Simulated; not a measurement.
The numbers below are computed, except where a source is named.
Problem. Valence configurations of U III (all share [Rn]). Code: a radial shooting solver on a logarithmic mesh with Libxc functionals. Model: Dirac Kohn-Sham, PBE, spin-unpolarised, spherical densities, finite nucleus; open shells fill j = l - 1/2 first; Fermi nuclear charge, rms radius 5.8571 fm. Order these by energy: 5f1.5 6d0.5 7s1 7p1; 5f3.5 6d0.5; 5f1 7s2 7p1; 5f3 7p1; 5f4; 5f2 7s1 7p1; 5f3 6d1; 5f3 7s1; 5f2 7p2.

Solution. From the lowest, in eV above it: 5f4 0.000; 5f3.5 6d0.5 0.280; 5f3 7s1 0.798; 5f3 6d1 1.002; 5f3 7p1 4.721; 5f2 7s1 7p1 9.222; 5f1.5 6d0.5 7s1 7p1 12.200; 5f2 7p2 13.532; 5f1 7s2 7p1 17.627. NIST lists [Rn] 5f4 as the ground configuration; this level of theory agrees among the configurations tried. The energies are those of spherical spin-averaged densities, not of single terms.

Cost: 9 timed runs behind this needed 0.26 to 0.29 s of wall time each (median 0.28 s), on one thread (processor not recorded).
